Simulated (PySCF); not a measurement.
Computed properties of In(H)(OH)2(NH3) (H6InNO2), SMILES N.[OH][InH][OH] (of its parts, which are bonded in the computed structure), neutral, multiplicity 1

In(H)(OH)2(NH3) (H₆InNO₂), SMILES N.[OH][InH][OH] (of its parts, which are bonded in the computed structure), neutral, multiplicity 1. The structure is a stationary point at B3LYP-D3(BJ)/def2-SVP. The structure was generated by enumeration; whether it is a known compound was not checked. The def2 effective core potentials stand for the cores of In; spin–orbit coupling is left out. The values are those of a single conformer. All values are computed for the isolated molecule unless a solvent is named; none is compared with measurement here.

**Structure.** All 24 harmonic modes at B3LYP-D3(BJ)/def2-SVP (PySCF) are real, so it is a minimum.

**Vibrations.** The strongest infrared lines (harmonic, unscaled, degenerate partners summed) lie at 1107 cm⁻¹ (202 km/mol, H 83 %, N 17 %), 1791 cm⁻¹ (173 km/mol, H 99 %), 772 cm⁻¹ (101 km/mol, H 92 %). The softest mode is at 51 cm⁻¹ and the zero-point energy is 43.3 kcal/mol.

**Electronic structure.** HF/def2-TZVP (PySCF) places the frontier levels at -11.26 and 1.79 eV, a gap of 13.05 eV, and gives a dipole moment of 3.20 D and a mean polarisability of 47.0 bohr³. PBE/def2-TZVP (PySCF) at the same geometry gives -5.80 and -1.15 eV, so its gap is 8.40 eV narrower. An orbital gap is neither the optical nor the fundamental gap.

**Excitations.** TDDFT-PBE0/def2-SVPD (PySCF) has S1 at 5.73 eV (216 nm, f = 0.036, weak); the most intense of the 10 singlets computed lies at 7.14 eV (f = 0.06). T1 (TDA) is at 5.25 eV. TDDFT-PBE/def2-SVPD (PySCF) puts S1 at 4.76 eV. No vertical singlet excitation falls in the visible range (under 3.1 eV).
